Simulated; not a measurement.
Ba V, configuration [Kr] 4d10 5p4 4f2 (not the ground configuration). Calculated with a radial shooting solver on a logarithmic mesh with Libxc functionals: Dirac Kohn-Sham, LDA (Slater exchange, VWN5 correlation), spin-unpolarised, spherical densities, point nucleus; open shells are shared between the two j in proportion to 2j + 1.

Radial electron density D(r) = 4 pi r^2 rho(r):

| r (bohr) | D(r) (e/bohr) |
|---|---|
| 0.002731 | 12.54 |
| 0.003154 | 15.55 |
| 0.003613 | 18.93 |
| 0.00414 | 22.88 |
| 0.004781 | 27.69 |
| 0.005477 | 32.84 |
| 0.006326 | 38.86 |
| 0.007247 | 44.95 |
| 0.008303 | 51.25 |
| 0.009589 | 57.83 |
| 0.01099 | 63.60 |
| 0.01269 | 68.75 |
| 0.01454 | 72.30 |
| 0.01665 | 74.21 |
| 0.01923 | 74.29 |
| 0.02204 | 72.68 |
| 0.02545 | 69.81 |
| 0.02916 | 66.97 |
| 0.0334 | 65.23 |
| 0.03858 | 65.86 |
| 0.0442 | 69.54 |
| 0.05104 | 76.48 |
| 0.05848 | 84.50 |
| 0.067 | 91.59 |
| 0.07737 | 95.26 |
| 0.08864 | 93.39 |
| 0.1016 | 86.72 |
| 0.1173 | 77.43 |
| 0.1344 | 70.79 |
| 0.1552 | 69.57 |
| 0.1778 | 73.89 |
| 0.2037 | 79.60 |
| 0.2352 | 80.87 |
| 0.2695 | 73.60 |
| 0.3113 | 58.19 |
| 0.3566 | 42.24 |
| 0.4086 | 31.38 |
| 0.4718 | 28.31 |
| 0.5406 | 30.78 |
| 0.6243 | 33.29 |
| 0.7153 | 31.70 |
| 0.8195 | 26.11 |
| 0.9464 | 18.47 |
| 1.084 | 12.28 |
| 1.252 | 8.063 |
| 1.435 | 5.928 |
| 1.644 | 4.662 |
| 1.898 | 3.504 |
| 2.175 | 2.383 |
| 2.511 | 1.327 |
| 2.877 | 0.6269 |
| 3.297 | 0.2395 |
| 3.807 | 0.06748 |
| 4.362 | 0.01599 |
| 5.037 | 0.002681 |
| 5.771 | 0.0003880 |

D(r) has 4 maxima, at r = 0.0180, 0.0793, 0.224, 0.639 bohr, and minima at 0.0348, 0.148, 0.464 bohr, inside which lie 2.01, 11.19, 29.05 electrons.

Cost: the calculation behind this needed 0.2 s of wall time on one thread (processor not recorded).
